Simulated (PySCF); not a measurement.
SiGe2H6ClOF

The system: SiGe2H6ClOF, a small molecule; neutral, singlet. The structure, one conformer, was relaxed in the gas phase by PBE0-D3(BJ)/def2-SVP. No frequency run checks that it is a minimum.

SMILES: [F][Ge]([Cl])([GeH3])[O][SiH3]

Coordinates in Å:
```
Ge1     0.451    0.560    0.477
O2     -0.971   -0.357    0.029
Si3    -2.434   -0.002   -0.703
Ge4     2.444   -0.797    0.447
F5      0.122    1.209    2.053
Cl6     0.546    2.280   -0.822
H7     -2.261    0.054   -2.185
H8     -3.377   -1.100   -0.354
H9     -2.970    1.303   -0.219
H10     2.221   -1.998    1.373
H11     2.654   -1.247   -1.004
H12     3.615    0.068    0.926
```

Shieldings: GIAO PBE0/pcSseg-1. Shifts are against computed references at the same level: H TMS (σ 31.27 ppm), Si TMS (σ 352.0 ppm). Core levels by delta-SCF with SCAN, pcX-2 on the ionised atom and pcseg-1 elsewhere, spin-free X2C (2p3/2 is the spin-free 2p value less a third of a first-order spin-orbit splitting); from the vacuum level, for chosen atoms.

Question: Give the NMR and core-level values of the distinct atoms.

Answer: 
| atoms | bonded to | σ (ppm) | δ (ppm) | core level (eV) |
| --- | --- | --- | --- | --- |
| Ge1 | 1 Cl + 1 F + 1 Ge + 1 O | 1266.1 | - | - |
| O2 | 1 Ge + 1 Si | 253.3 | - | 1s 537.79 |
| Si3 | 1 O + 3 H | 384.2 | -32.2 | 2p3/2 107.51 |
| Ge4 | 1 Ge + 3 H | 1639.9 | - | - |
| F5 | 1 Ge | 282.0 | - | 1s 691.31 |
| Cl6 | 1 Ge | 810.2 | - | 2p3/2 205.72 |
| H7 H8 H9 | 1 Si | 26.20 | 5.07 | - |
| H10 H11 H12 | 1 Ge | 27.34 | 3.93 | - |

Values are those of this one static structure, with the three H of a rotating XH3 group averaged; atoms that internal rotation interchanges would show their mean in an NMR spectrum.

Question: By CAM-B3LYP/def2-SVPD (TDDFT singlets, Tamm-Dancoff triplets, ionisation by delta-SCF), where does absorption start, and what does vertical ionisation take?

Answer: The lowest singlet lies at 7.08 eV (f 0.343), the lowest triplet at 6.11 eV; vertical ionisation takes 10.90 eV.

Shieldings and excitations lack spin-orbit coupling, which matters at and next to atoms heavier than Zn.

The 3 runs behind this took 8.1 min in all, one thread each of Arm Neoverse V2 on a shared host, launched as `OMP_NUM_THREADS=1 python cluster_run.py task.json out`.
